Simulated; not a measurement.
Calculated with an electronic-structure code (gas phase, PBE0-D4/def2-TZVP geometries, no zero-point term in ΔE). CCSD(T)/CBS adds triple-zeta CCSD(T) − MP2 to the extrapolated MP2 energy (def2 sets, frozen cores). Functionals use def2-TZVPP. B3LYP here is the variant with VWN-RPA as its local correlation; programs differ in this. Scalar relativity is left out up to krypton. Each species was taken in one conformer, which may not be the lowest.

Consider the ligand exchange at the Al–N bond: `[CH3][Zn][NH][AlH2]` + `C[SiH2]CS` → `C[SiH2]C[S][AlH2]` + `[CH3][Zn][NH2]`.

```tsv
level	ΔE (kJ/mol)	difference from CCSD(T)/CBS
B3LYP-D4	35.1	4.9
ωB97M-V	29.1	-1.1
B2PLYP	37.6	7.4
r2SCAN	28.9	-1.3
PBE0	25.7	-4.5
HF/def2-TZVPP	46.5	16.3
CCSD(T)/def2-TZVPP	34.9	4.7
SCS-MP2/def2-QZVPP	34.4	4.2
HF/CBS(def2)	47.4	17.2
MP2/CBS(def2)	26.1	-4.1
CCSD(T)/CBS	30.2	0
```

Largest T1 diagnostic among the species: 0.014.

The D4 term adds −4.4 kJ/mol with B3LYP and −2.5 kJ/mol with PBE0; it sums over pairs of atoms, weighted by their polarisabilities, and B3LYP, whose exchange is more repulsive, gets the larger term. In def2-TZVPP, CCSD(T) changes the Hartree–Fock value by −11.7 kJ/mol (the triples alone add −2.2 kJ/mol) and MP2 by −15.8 kJ/mol.

CCSD(T)/CBS has its own doubt, a few kJ/mol, so smaller differences from it don't rank the levels.

Wall times of runs on species here (8 to 14 atoms): PBE0-D4/def2-TZVPP single point (4 runs), 1.3 to 6 s each; B97M-V/def2-TZVPP single point (3 runs), 4.4 to 10 s each; MP2/def2-QZVPP single point (2 runs), 21 to 48 s each; CCSD(T)/def2-TZVPP single point (2 runs), 1.7 to 18 min each. They ran on 4 threads of Arm Neoverse V1 or Arm Neoverse V2. The hosts were shared with other jobs. The program was a development build.
